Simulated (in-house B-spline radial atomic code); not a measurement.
Atomic self-consistent-field run: the gold ion Au⁷⁺. Computed with an all-electron radial atomic-structure program (B-spline basis): scalar-relativistic (X2C) B3LYP, spin-polarised, spherical fractional occupations, Fermi nucleus of rms radius 5.4371 fm.

Command:
```bash
python run_scf.py task.json out
```
Settings (nuclear radius in fm, mass in u):
```
Z                79
configuration    [Xe] 4f14 5d4
hamiltonian      x2c
method           b3lyp
spin_polarised   True
nucleus          fermi
rms_radius       5.4371
atomic_mass      196.96657
speed_of_light   137.035999084
```

Output (hartree, bohr):
```
 radial grid: 66 intervals, B-splines of order 8, outer radius 18.8312 bohr

 iter        energy (Eh)    residual
    1      -18996.690318    7.25e-01
    2      -19000.352341    2.99e-01
    3      -19002.346961    5.27e-02
    4      -19002.383380    2.04e-02
    5      -19002.389081    5.78e-03
    6      -19002.389490    3.36e-04
    7      -19002.389490    2.21e-04
    8      -19002.389491    1.49e-05
    9      -19002.389491    1.67e-06
   10      -19002.389491    2.74e-08

 total energy                    -19002.38949
 kinetic                           21841.2544
 electron-nucleus                 -47600.7121
 Hartree                            7123.4295
 exact exchange                      -72.0920
 exchange-correlation               -294.2694

 orbital      occ     eigenvalue          <r>       <r^2>       <1/r>       r_max
 1s up      1.000     -2966.3223    0.0160237 0.000362566     106.382    0.009432
 1s down    1.000     -2966.3225    0.0160237 0.000362565     106.382    0.009432
 2s up      1.000      -527.7810    0.0702634  0.00590919     24.9936     0.05999
 2s down    1.000      -527.7621    0.0702627  0.00590909     24.9941     0.05999
 2p up      3.000      -458.8937     0.063608  0.00496397      20.301     0.04915
 2p down    3.000      -458.8769    0.0636069  0.00496382     20.3013     0.04915
 3s up      1.000      -128.1615     0.183242   0.0385493     8.96888      0.1698
 3s down    1.000      -128.1544     0.183236   0.0385461     8.96904      0.1698
 3p up      3.000      -108.0015     0.184192    0.039457     7.73186      0.1686
 3p down    3.000      -107.9935     0.184183   0.0394527     7.73203      0.1686
 3d up      5.000       -85.5043     0.167629   0.0329132     7.15457      0.1375
 3d down    5.000       -85.4892     0.167636   0.0329153     7.15418      0.1375
 4s up      1.000       -31.2199     0.406977    0.187126     3.73528      0.3832
 4s down    1.000       -31.1997     0.407029    0.187158     3.73411      0.3833
 4p up      3.000       -24.5433     0.432268    0.212576     3.26448      0.4022
 4p down    3.000       -24.5235     0.432273    0.212542     3.26365      0.4023
 4d up      5.000       -16.2594     0.458115    0.242601     2.89476      0.4106
 4d down    5.000       -16.2338     0.458024     0.24241     2.89437      0.4108
 5s up      1.000        -8.0580     0.914046    0.933752     1.51361      0.8465
 5s down    1.000        -7.9247     0.908808    0.923615      1.5266      0.8424
 5p up      3.000        -6.1904      1.02744     1.18356     1.29514      0.9397
 5p down    3.000        -6.0226      1.02322     1.17543     1.30428      0.9345
 4f up      7.000        -7.1505     0.495935    0.296864     2.46877      0.3755
 4f down    7.000        -7.1236     0.493692    0.293509     2.47546      0.3754
 5d up      4.000        -3.8885      1.26584     1.81092     1.02157       1.124
```


Caution: exact exchange at fractional occupations of open shells leaves self-interaction of up to several eV.

One-electron X2C: radii and densities carry no picture-change correction, so inner-shell <1/r> comes out high (for 1s by about 2 % at Z = 33, 5 % at 54, 10 % at 75, 30 % at 118) and <r> low.

Timing: a run of the calculation behind this took 0.28 s of wall time on one thread (processor not recorded).
